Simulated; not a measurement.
Molecular dynamics of C$_{2}$H$_{6}$SSi$_{2}$

The input (input.yaml):

```yaml
crystal:
  periodic: [false, false, false]
  atoms:
    - { symbol: C, position_ang: [-0.90653, 1.934821, 0.512155] }
    - { symbol: C, position_ang: [-0.380752, 0.806033, 0.012367] }
    - { symbol: Si, position_ang: [0.331392, -0.70356, 0.899224] }
    - { symbol: Si, position_ang: [0.681023, -1.430346, -1.201506] }
    - { symbol: S, position_ang: [-0.222341, 0.458361, -1.756251] }
    - { symbol: H, position_ang: [-0.978233, 2.107043, 1.592617] }
    - { symbol: H, position_ang: [-1.291533, 2.744888, -0.1196] }
    - { symbol: H, position_ang: [-0.636526, -1.415262, 1.707997] }
    - { symbol: H, position_ang: [1.486252, -0.407223, 1.721613] }
    - { symbol: H, position_ang: [2.044018, -1.570936, -1.672589] }
    - { symbol: H, position_ang: [-0.061469, -2.580819, -1.675328] }
basis:
  gaussian: { orbitals: STO-3G }
hamiltonian:
  xc: b3lyp
  dispersion: d4
md:
  timestep: 0.5
  n_steps: 166
  ensemble: nvt_langevin
  temperature: 400.0
  initial_velocities: maxwell_boltzmann
  seed: 129455
  friction: 0.01
scf:
  lower_state_search: "off"
```

Command:

```bash
$ dft run input.yaml --threads 1 --pin off --max-ram 2048MiB --backend cpu --events-out ev --progress --plain --runs-dir out
```

It starts from a relaxed structure.

Output, in part (step lines, the closing report, with atoms numbered from 0):

```
md step     0: t =     0.00 fs  T =   363.6 K  F+E_penalty+E_count = -28434.88054137 eV  E_kin = 0.517040 eV  (12 SCF iters)
[... lines left out ...]
Total energy: -28434.47821367 eV, -1044.9478007708 hartree
Atom 0 at    -0.637770     1.951254     0.685865 Å, force    -1.161008    -0.406687     0.583304 eV/Å
Atom 1 at    -0.284393     0.749181     0.160409 Å, force     0.246712     1.435493     0.086090 eV/Å
Atom 2 at     0.522592    -0.828169     0.802932 Å, force     1.092774     0.324579     0.176524 eV/Å
Atom 3 at     0.588828    -1.379741    -1.322371 Å, force     0.913674     0.802062    -1.163247 eV/Å
Atom 4 at    -0.304828     0.599868    -1.648272 Å, force     0.159805    -0.993973     0.213559 eV/Å
Atom 5 at    -0.656200     2.194757     1.793632 Å, force     0.089751    -0.321035    -1.374856 eV/Å
Atom 6 at    -1.199509     2.642606    -0.001013 Å, force     0.835710    -0.075853     0.852190 eV/Å
Atom 7 at    -0.201100    -1.693366     1.653175 Å, force    -0.716144    -0.311602     0.661405 eV/Å
Atom 8 at     1.860364    -0.701685     1.363015 Å, force    -0.272354     0.290403     0.101896 eV/Å
Atom 9 at     1.955432    -1.461459    -1.936911 Å, force    -1.202758    -0.243515     0.278961 eV/Å
Atom 10 at    -0.317833    -2.411332    -1.723084 Å, force     0.013838    -0.499872    -0.415827 eV/Å
Dipole moment:     0.121098    -0.373852     0.073615 e Å
```

The steps, from the saved trajectory:

```tsv
time (fs)	T (K)	potential energy less start (eV)
0.0	364	0.000
2.5	279	0.137
5.0	213	0.239
7.5	175	0.360
10.0	161	0.388
12.5	161	0.447
15.0	237	0.342
17.5	221	0.376
20.0	298	0.293
22.5	224	0.399
25.0	310	0.254
27.5	306	0.310
30.0	329	0.273
32.5	292	0.370
35.0	379	0.269
37.5	269	0.383
40.0	295	0.319
42.5	282	0.393
45.0	295	0.363
47.5	185	0.542
50.0	297	0.466
52.5	318	0.437
55.0	417	0.338
57.5	365	0.435
60.0	368	0.353
62.5	337	0.381
65.0	350	0.337
67.5	324	0.392
70.0	393	0.266
72.5	300	0.383
75.0	300	0.379
77.5	184	0.516
80.0	254	0.387
82.5	253	0.394
```

All steps were run. The mean temperature of the second half is 23 % below the set value. A run of 0.083 ps of so small a system gives no equilibrium averages. Limits of this set-up: minimal basis.

The same pairs are bonded in the first frame and the last. Pairs count as bonded within 1.25 times the sum of covalent radii (0.12 Å more for H–H).

Last frame:

```xyz
11
Properties=species:S:1:pos:R:3
C -0.638 1.951 0.686
C -0.284 0.749 0.160
Si 0.523 -0.828 0.803
Si 0.589 -1.380 -1.322
S -0.305 0.600 -1.648
H -0.656 2.195 1.794
H -1.200 2.643 -0.001
H -0.201 -1.693 1.653
H 1.860 -0.702 1.363
H 1.955 -1.462 -1.937
H -0.318 -2.411 -1.723
```

Run time: 4.8 min on 1 thread of Arm Neoverse V2, with other jobs on the host, peak memory 0.096 GiB.
